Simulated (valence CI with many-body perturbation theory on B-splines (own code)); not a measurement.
Values are calculated unless marked as measured or tabulated.
# From CI to CI+MBPT in Rn5+

Level of theory: configuration interaction combined with many-body perturbation theory (CI+MBPT): three valence electrons over a frozen Dirac-Fock core [Xe] 4f14 5d10, a basis of 11 s, 11 p, 9 d, 7 f, 5 g, 2 h, 1 i functions for each j, with the one-electron correlation potential Σ1 (screened to all orders), the two-electron term Σ2, the three-electron term Σ3, Breit, model QED; selected single and double excitations, second order for the rest, scaled by the run's own slope (own B-spline code, finite nucleus).

Against measured spectra of neutral and singly charged lanthanides and actinides this method errs by a few hundred cm⁻¹ within a configuration and by up to about 5,000 between configurations. No measured levels were compared; by estimate levels hold to about 250 cm⁻¹ or 0.2 % of their energy and the worst to 1 %, as in measured heavy ions of charge 2 to 7; those with d or f electrons hold less well. Core correlation moves these levels by up to 11000 cm⁻¹, and in measured spectra 5 to 20 % of such shifts remained as error; rates that hang on mixing are uncertain with them. The list stops below the first excitations out of the core.

Each rung adds one term. CI alone is the Dirac-Coulomb CI over the frozen core; QED comes last and gives the full result, which names the levels. Energies are above (6s^2 6p1/2) J=1/2 on the same rung, in eV.

Levels are named by their leading jj configuration (3d3/2^4 stands for four electrons in 3d with j = 3/2), which in mixed levels can hold well under half, so a name can repeat and another be missing. Letters in brackets count levels of one name in rising energy.

```tsv
Level	CI alone
(6s^2 6p3/2) J=3/2	5.286
(6s 6p1/2^2) J=1/2	12.351
(6s 6p1/2 6p3/2) J=3/2 [a]	15.828
(6s 6p1/2 6p3/2) J=5/2	17.197
(6s 6p1/2 6p3/2) J=3/2 [b]	19.130
(6s 6p1/2 6p3/2) J=1/2	20.925
(6s 6p3/2^2) J=5/2	21.806
(6s^2 6d3/2) J=3/2	23.756
(5f5/2 6s^2) J=5/2	24.960
(5f7/2 6s^2) J=7/2	25.027
(6s^2 6d5/2) J=5/2	25.107
(6s 6p3/2^2) J=1/2	25.819
(6s 6p3/2^2) J=3/2	26.846
(6s^2 7s) J=1/2	26.541
(6s^2 7p1/2) J=1/2	31.227
(6p1/2^2 6p3/2) J=3/2	32.558
```

What do these energies become with core correlation, Breit and QED?

(6s^2 6p3/2) J=3/2 5.565 (+0.2799); (6s 6p1/2^2) J=1/2 13.081 (+0.7302); (6s 6p1/2 6p3/2) J=3/2 [a] 16.931 (+1.103); (6s 6p1/2 6p3/2) J=5/2 18.189 (+0.9917); (6s 6p1/2 6p3/2) J=3/2 [b] 19.890 (+0.7601); (6s 6p1/2 6p3/2) J=1/2 20.894 (-0.0315); (6s 6p3/2^2) J=5/2 23.059 (+1.253); (6s^2 6d3/2) J=3/2 24.230 (+0.4738); (5f5/2 6s^2) J=5/2 24.790 (-0.1703); (5f7/2 6s^2) J=7/2 24.926 (-0.1008); (6s^2 6d5/2) J=5/2 25.602 (+0.4955); (6s 6p3/2^2) J=1/2 26.510 (+0.6908); (6s 6p3/2^2) J=3/2 26.964 (+0.1181); (6s^2 7s) J=1/2 27.321 (+0.7801); (6s^2 7p1/2) J=1/2 32.150 (+0.9231); (6p1/2^2 6p3/2) J=3/2 33.639 (+1.081).

How does the ionisation energy move along the ladder, and which term matters most?

CI alone 63.893, + Σ1 65.593, + Σ2 65.223, + Σ3 65.207, + Breit 65.113, + QED 65.118 eV. The largest step is Σ1, 1.701 eV. NIST lists 64 ± 2 eV (theoretical).

The calculation behind this took 2.4 min on one thread of Intel Xeon at 2.3 GHz. The host was shared, so the time is rough.
